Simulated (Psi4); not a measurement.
Psi4 was given this input:
```
memory 2 GB

molecule mol {
0 2
C    -0.000000   -0.000000   -0.468661
C     0.000000    0.000000    0.723271
H    -0.000000   -0.000000   -1.527659
}

set {
  basis 6-311g**
  reference uhf
}

energy('ccsd(t)')
print_variables()
```

**Question.** Estimate the coupled-cluster correlation energy (without the perturbative part) that CCSD(T)/6-311G** (Psi4) returns for this input.

**Answer.** -0.2810 Eh

**Question.** Estimate the nuclear repulsion energy that CCSD(T)/6-311G** returns for this input.

**Answer.** 20.3915 Eh

The correlation energy belongs to the UHF state on which the SCF converged. That state is strongly spin-contaminated (⟨S²⟩ = 1.09, well above the value of a pure doublet) and isn't shown to be the lowest. The nuclear repulsion energy depends only on the geometry.
